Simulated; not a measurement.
Values are calculated unless marked as measured or tabulated.
Db I, configuration [Rn] 5f14 6d3 7s2.

Code: a radial shooting solver on a logarithmic mesh with Libxc functionals. Model: Dirac Kohn-Sham, PBE, spin-unpolarised, spherical densities, finite nucleus; open shells fill j = l - 1/2 first; Fermi nuclear charge, rms radius 5.96 fm (estimated from 0.836 A^(1/3) + 0.57 fm).

Energy parts (hartree):
| part | energy |
|---|---|
| total | -39719.2598 |
| kinetic | 53122.7830 |
| electron-nucleus | -106705.5064 |
| Hartree | 14480.6784 |
| exchange-correlation | -617.2147 |

Orbitals (lengths in bohr, moments of r in powers of bohr; <r^-3> diverges for s and p1/2):
orbital  occ.  eigenvalue (hartree)  <r^-3>      <r^2>
1s1/2       2             -5919.366       -  0.0001759
2s1/2       2             -1166.227       -   0.002528
2p1/2       2             -1132.399       -   0.001673
2p3/2       4             -854.1535   57770   0.002825
3s1/2       2             -306.3596       -    0.01652
3p1/2       2             -290.2429       -    0.01457
3p3/2       4             -223.9709   15220    0.02056
3d3/2       4             -198.7026    2743    0.01516
3d5/2       6             -186.5051    1929    0.01671
4s1/2       2             -83.94767       -    0.07477
4p1/2       2             -76.26700       -    0.07317
4p3/2       4             -57.88823    4316    0.09801
4d3/2       4             -45.84800   751.3    0.09431
4d5/2       6             -42.69101   511.0     0.1016
4f5/2       6             -26.83490   135.6    0.08959
4f7/2       8             -25.93337   124.3    0.09290
5s1/2       2             -20.07257       -     0.2983
5p1/2       2             -16.78568       -     0.3140
5p3/2       4             -11.82000    1157     0.4205
5d3/2       4              -7.02171   176.4     0.4943
5d5/2       6              -6.29811   117.3     0.5360
5f5/2       6              -0.88498   19.28     0.9458
5f7/2       8              -0.76268   17.15      1.008
6s1/2       2              -3.02366       -      1.388
6p1/2       2              -1.98063       -      1.680
6p3/2       4              -1.15260   175.9      2.524
6d3/2       3              -0.11807   10.47      7.429
6d5/2       0              -0.07885   5.880      9.516
7s1/2       2              -0.22438       -      11.41

The highest occupied level is 6d3/2 at -3.213 eV. The electron density at the nucleus is 1.878e+07 e/bohr^3. Summed over all electrons, <r^2> = 86.46 bohr^2, which gives a Langevin (diamagnetic) susceptibility term of -68.5 x 10^-6 cm^3/mol.

Cost: the calculation behind this took 0.29 s (wall time) on one thread (processor not recorded).
